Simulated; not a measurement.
Exchange energies: the exact (Fock) value of the Kohn-Sham orbitals and density-functional approximations, in hartree. Species: Be+ [He] 2s1; Pb4+ [Xe] 4f14 5d10; Ne7+ [He] 2s1; Be+ [He] 2s1; Ra+ [Rn] 7s1. Calculated with a radial shooting solver on a logarithmic mesh with Libxc functionals: non-relativistic Kohn-Sham, exchange-only PBE, spin-polarised, spherical densities, point nucleus. Every spin shell is full or empty, so the densities are truly spherical. Functionals are evaluated on that one density, not self-consistently.

| functional | Be+ | Pb4+ | Ne7+ | Be+ | Ra+ |
|---|---|---|---|---|---|
| exact | -2.49336 | -358.128 | -6.83089 | -2.49336 | -401.166 |
| LDA | -2.1593 | -344.54 | -5.9264 | -2.1593 | -386.37 |
| B88 | -2.4883 | -358.25 | -6.8068 | -2.4883 | -401.25 |
| PBEsol | -2.3551 | -351.65 | -6.4484 | -2.3551 | -394.06 |
| revPBE | -2.4977 | -357.11 | -6.8288 | -2.4977 | -399.96 |
| RPBE | -2.5053 | -357.23 | -6.8478 | -2.5053 | -400.08 |
| PW91 | -2.4720 | -358.17 | -6.7612 | -2.4720 | -401.18 |
| OPTX | -2.4924 | -364.96 | -6.8173 | -2.4924 | -408.99 |
| WC | -2.4125 | -355.81 | -6.6033 | -2.4125 | -398.61 |
| SOGGA | -2.3506 | -351.62 | -6.4364 | -2.3506 | -394.03 |
| B86b | -2.4867 | -358.01 | -6.8012 | -2.4867 | -400.97 |
| EV93 | -2.6094 | -356.21 | -7.1204 | -2.6094 | -398.82 |
| APBE | -2.5035 | -358.88 | -6.8458 | -2.5035 | -401.91 |
| r2SCAN | -2.4930 | -357.43 | -6.8152 | -2.4930 | -400.22 |
| Tao-Mo | -2.5075 | -355.06 | -6.8625 | -2.5075 | -397.67 |
| MVS | -2.4918 | -358.39 | -6.8076 | -2.4918 | -401.27 |

Run times: 5 timed runs behind this took 0.07 to 0.31 s of wall time each (median 0.07 s), on one thread (processor not recorded).
